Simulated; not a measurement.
Er4+, 64 electrons, occupied as [Kr] 4d10 4f11 5s2 5p5 (not the ground configuration).

Calculated with a radial shooting solver on a logarithmic mesh with Libxc functionals: scalar-relativistic Kohn-Sham, BLYP, spin-polarised, spherical densities, finite nucleus; open shells are filled with parallel spins first (spin-orbit coupling, left out, can overturn this in heavy ions); Fermi nuclear charge, rms radius 5.2516 fm.

Energy parts (Ry):
part                       energy
total                 -26164.1244
kinetic                28362.4275
electron-nucleus      -63977.3548
Hartree                10004.7485
exchange-correlation    -553.9456

Orbitals (lengths in bohr, moments of r in powers of bohr):
\begin{tabular}{lrrr}
orbital & occ. & eigenvalue (Ry) & <r^2> \\ \hline
1s up & 1 & -4220.139 & 0.0005679 \\
1s down & 1 & -4220.133 & 0.0005679 \\
2s up & 1 & -712.0268 & 0.008835 \\
2s down & 1 & -712.0211 & 0.008835 \\
2p up & 3 & -630.2932 & 0.007186 \\
2p down & 3 & -630.2864 & 0.007186 \\
3s up & 1 & -162.3988 & 0.05806 \\
3s down & 1 & -162.2973 & 0.05802 \\
3p up & 3 & -137.5299 & 0.05845 \\
3p down & 3 & -137.4280 & 0.05840 \\
3d up & 5 & -106.3579 & 0.04876 \\
3d down & 5 & -106.2789 & 0.04870 \\
4s up & 1 & -35.02190 & 0.2911 \\
4s down & 1 & -34.80557 & 0.2912 \\
4p up & 3 & -26.83333 & 0.3299 \\
4p down & 3 & -26.62053 & 0.3300 \\
4d up & 5 & -15.85792 & 0.3932 \\
4d down & 5 & -15.64769 & 0.3936 \\
5s up & 1 & -7.21235 & 1.646 \\
5s down & 1 & -7.05246 & 1.664 \\
5p up & 3 & -5.19677 & 2.195 \\
5p down & 2 & -5.05890 & 2.236 \\
4f up & 7 & -3.85078 & 0.7202 \\
4f down & 4 & -3.64765 & 0.7397 \\
\end{tabular}

The highest occupied level is 4f down at -49.629 eV. Spin moment in Bohr magnetons: 4. The density falls to 0.001 e/bohr^3 at r = 3.00 bohr. Summed over all electrons, <r^2> = 29.88 bohr^2, which gives a Langevin (diamagnetic) susceptibility term of -23.7 x 10^-6 cm^3/mol. The electron density at the nucleus is 9.201e+05 e/bohr^3 (large components only). The spin density at the nucleus is -1.893 e/bohr^3 (1s -0.717, 2s -0.515, 3s -9.392, 4s 2.833, 5s 5.899).

The calculation behind this took 0.24 s on one thread (processor not recorded).
